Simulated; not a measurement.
Trend from Be to Ra: ionisation energy by Delta-SCF between NIST ground configurations, and size. Method: scalar-relativistic Kohn-Sham, BLYP, spin-polarised, spherical densities, point nucleus; open shells are filled with parallel spins first (spin-orbit coupling, left out, can overturn this in heavy ions); computed with a radial shooting solver on a logarithmic mesh with Libxc functionals.

| species | configuration | configuration of the ion | IE (eV) | NIST (eV) | kind | -e(HOMO) (eV) | outermost | <r> outermost (bohr) | r at 0.001 e/bohr^3 (bohr) |
|---|---|---|---|---|---|---|---|---|---|
| Be | [He] 2s2 | [He] 2s1 | 8.979 | 9.323 | exp. | 5.468 (2s) | 2s | 2.60 | 4.13 |
| Mg | [Ne] 3s2 | [Ne] 3s1 | 7.640 | 7.646 | exp. | 4.572 (3s) | 3s | 3.14 | 4.51 |
| Ca | [Ar] 4s2 | [Ar] 4s1 | 6.077 | 6.113 | exp. | 3.614 (4s) | 4s | 4.00 | 5.05 |
| Sr | [Kr] 5s2 | [Kr] 5s1 | 5.682 | 5.695 | exp. | 3.376 (5s) | 5s | 4.31 | 5.23 |
| Ba | [Xe] 6s2 | [Xe] 6s1 | 5.170 | 5.212 | exp. | 3.071 (6s) | 6s | 4.77 | 5.48 |
| Ra | [Rn] 7s2 | [Rn] 7s1 | 5.267 | 5.278 | exp. | 3.136 (7s) | 7s | 4.73 | 5.49 |

Reference values: NIST Atomic Spectra Database (measured). Nuclear size, the Breit interaction and QED, all absent here, shift the 1s and 2s values of heavy ions.

Timing: 12 timed runs behind this took 0.06 to 0.37 s of wall time each (median 0.17 s), on one thread (processor not recorded).
